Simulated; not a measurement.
Al(NMe2)3 (C6H18AlN3). Charge 0, multiplicity 1. Geometry r2SCAN-D4/def2-SVP; atoms count from 1.

Cartesian coordinates in Å:
```
Al 0.000 -0.002 0.001
N 1.114 -1.372 0.296
C 2.535 -1.321 0.028
C 0.697 -2.650 0.829
H 3.136 -1.504 0.944
H 2.825 -0.332 -0.364
H 2.850 -2.082 -0.718
H -0.391 -2.664 1.009
H 0.929 -3.485 0.133
H 1.198 -2.889 1.791
N -1.484 0.178 0.989
C -2.690 0.818 0.512
C -1.609 -0.299 2.348
H -3.562 0.130 0.538
H -2.569 1.157 -0.530
H -2.965 1.704 1.123
H -0.672 -0.770 2.688
H -1.842 0.525 3.056
H -2.420 -1.051 2.457
N 0.369 1.191 -1.283
C 1.122 0.879 -2.477
C -0.055 2.573 -1.240
H 0.533 1.068 -3.400
H 1.419 -0.182 -2.488
H 2.049 1.487 -2.561
H -0.613 2.784 -0.313
H 0.808 3.272 -1.273
H -0.712 2.839 -2.095
```

Single mean-field runs in def2-TZVP are fitted with def2-universal-jkfit.

(1) Estimate the Mulliken populations from the PBE0/def2-TZVP orbitals of the program.

(2) And the Mayer bond orders between heavy atoms (over 0.3)?

Results:

(1) 
| atom | charge (e) |
| --- | --- |
| Al1 | 0.27 |
| N2 | -0.18 |
| C3 | -0.32 |
| C4 | -0.32 |
| H5 | 0.11 |
| H6 | 0.14 |
| H7 | 0.11 |
| H8 | 0.14 |
| H9 | 0.11 |
| H10 | 0.11 |
| N11 | -0.18 |
| C12 | -0.32 |
| C13 | -0.32 |
| H14 | 0.11 |
| H15 | 0.14 |
| H16 | 0.11 |
| H17 | 0.14 |
| H18 | 0.11 |
| H19 | 0.11 |
| N20 | -0.19 |
| C21 | -0.32 |
| C22 | -0.32 |
| H23 | 0.11 |
| H24 | 0.14 |
| H25 | 0.11 |
| H26 | 0.14 |
| H27 | 0.11 |
| H28 | 0.11 |
Mulliken values depend strongly on the basis.

(2) Al1–N2 1.21 (1.79 Å); Al1–N11 1.21 (1.79 Å); Al1–N20 1.21 (1.79 Å); N2–C3 0.98 (1.45 Å); N2–C4 0.98 (1.45 Å); N11–C12 0.98 (1.45 Å); N11–C13 0.98 (1.45 Å); N20–C21 0.98 (1.45 Å); N20–C22 0.98 (1.45 Å).
